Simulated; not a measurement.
**Ligand exchange: InH2Cl + NaI → InH2I + NaCl**

Species: InH2Cl `[Cl][InH2]`, singlet; NaI (Sodium Iodide), singlet; InH2I `[InH2][I]`, singlet; NaCl, singlet. The partners trade Cl for I: In–Cl and Na–I bonds give way to In–I and Na–Cl.

Shapes, held fixed at every level: PBE0-D4/def2-TZVP. Programs: an electronic-structure code. The zero-point and thermal change to 298 K, harmonic and unscaled (PBE0-D4/def2-TZVP), is -0.4 kJ/mol.

```
                level                    kind  ΔH(298 K) (kJ/mol)  less CCSD(T)/def2-TZVPP core time (sum over the molecules)
          HF/def2-SVP            Hartree–Fock               +16.6                     +8.7                                  –
        HF/def2-TZVPP            Hartree–Fock               +16.3                     +8.4                                  –
    PBE-D4/def2-TZVPP                     GGA                +5.3                     -2.6                                8 s
  BHLYP-D4/def2-TZVPP           global hybrid                +8.1                     +0.2                               10 s
r2SCAN0-D4/def2-TZVPP           global hybrid                +8.3                     +0.4                               16 s
   wB97M-V/def2-TZVPP  range-separated hybrid                +9.1                     +1.2                               33 s
     CCSD(T)/def2-SVP   coupled cluster or CI               +14.5                     +6.6                              6.2 s
   CCSD(T)/def2-TZVPP   coupled cluster or CI                +7.9                      0.0                               32 s
```

The highest level, CCSD(T)/def2-TZVPP, gives ΔH(298 K) = +7.9 kJ/mol; the levels span +5.3 to +16.6. The column of differences is taken from that level and isn't an error. No measured value is set beside it here. For atoms past krypton def2 sets carry core potentials with scalar relativity. Outer-core shells of I, In, Na are correlated, in sets that cover them unevenly. Core time is wall time times threads, on shared x86 and Arm servers, and rough.

Run times: 28 timed runs behind this (inputs of 2 to 4 atoms) took 0.15 to 18 s of wall time each (median 1.6 s), on 2 to 4 threads of AMD EPYC 7R13 or Arm Neoverse V1 (where recorded). Of these: CCSD(T)/def2-SVP single point (4 runs), 0.15 to 1.5 s each; BHLYP-D4/def2-TZVPP single point (4 runs), 0.45 to 2.1 s each; CCSD(T)/def2-TZVPP single point (4 runs), 0.55 to 9 s each; PBE0-D4/def2-TZVP vibrational analysis (4 runs), 4.3 to 18 s each. This isn't a like-for-like benchmark. Some hosts were shared, so the times are rough. The program was a development build.
